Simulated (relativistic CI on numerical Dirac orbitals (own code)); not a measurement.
Calculated at this level of theory: Dirac-Coulomb-Breit CI, KLI orbitals optimised for each configuration, model QED, unscaled Slater integrals (own radial code, finite nucleus).

Configuration list (outside the closed core [Ar] 3d10): 4s2 4p6 4d7, 4s2 4p6 4d6 4f, 4s2 4p5 4d8, 4s2 4p5 4d7 4f, 4s 4p6 4d8, 4s 4p6 4d7 4f, 4s2 4p6 4d6 5s, 4s2 4p6 4d5 4f 5s, 4s2 4p6 4d6 5p, 4s2 4p5 4d7 5s, 4s2 4p6 4d6 5f, 4s2 4p6 4d5 5s 5p, 4p6 4d8 4f, 4s2 4p6 4d6 6s, 4s 4p6 4d7 5s, 4p6 4d9, 4p5 4d10, 4p5 4d9 4f, 4s2 4p6 4d5 5s2, 4s2 4p6 4d4 4f 5s2, 4s2 4p5 4d5 4f 5s2, 4s 4p6 4d5 4f 5s2, 4p6 4d8 5s, 4p5 4d9 5s, 4p5 4d8 4f 5s, 4p6 4d7 5s2, 4p6 4d6 4f 5s2, 4p5 4d8 5s2, 4p5 4d7 4f 5s2. Double excitations out of closed p, d and f shells are left out; levels of such configurations are missing from the list, as are those of other unlisted configurations, and high levels can miss mixing partners.

At this charge energies of transitions that change n are usually good to better than 1 %, and those within a shell (Δn = 0) to a few per cent.

Outline of the computed level scheme of Md LIX. Lowest level of each configuration: 4s2 4p6 4d7 4F_9/2 at 0.000 eV; 4s2 4p6 4d6 4f 4G°_9/2 at 321.651 eV; 4s2 4p5 4d8 2D°_5/2 at 365.325 eV.

Some strong electric-dipole decays among the lowest 45 levels: 4s2 4p5 4d8 4G°_11/2 → 4s2 4p6 4d7 4F_9/2 (4.8e+11 s⁻¹); 4s2 4p6 4d6 4f 2D°_3/2 → 4s2 4p6 4d7 2P_3/2 (3.8e+11 s⁻¹); 4s2 4p5 4d8 4G°_11/2 → 4s2 4p6 4d7 4F_9/2 (2.6e+11 s⁻¹); 4s2 4p6 4d6 4f 2F°_5/2 → 4s2 4p6 4d7 2D_5/2 (1.6e+11 s⁻¹); 4s2 4p6 4d6 4f 2D°_3/2 → 4s2 4p6 4d7 2D_5/2 (9.4e+10 s⁻¹); 4s2 4p5 4d8 2F°_7/2 → 4s2 4p6 4d7 2D_5/2 (5.1e+10 s⁻¹); 4s2 4p6 4d6 4f 4F°_9/2 → 4s2 4p6 4d7 4F_9/2 (5.0e+10 s⁻¹); 4s2 4p5 4d8 2D°_5/2 → 4s2 4p6 4d7 2P_3/2 (3.3e+10 s⁻¹).

LS names give the leading component of a level, which can be under half, so a name can repeat, a term be missing and a line seem to break the LS rules.

Timing: the run behind this took 21 s of wall time on one thread of Arm Neoverse N1. The host was shared with other jobs, which can slow a run.
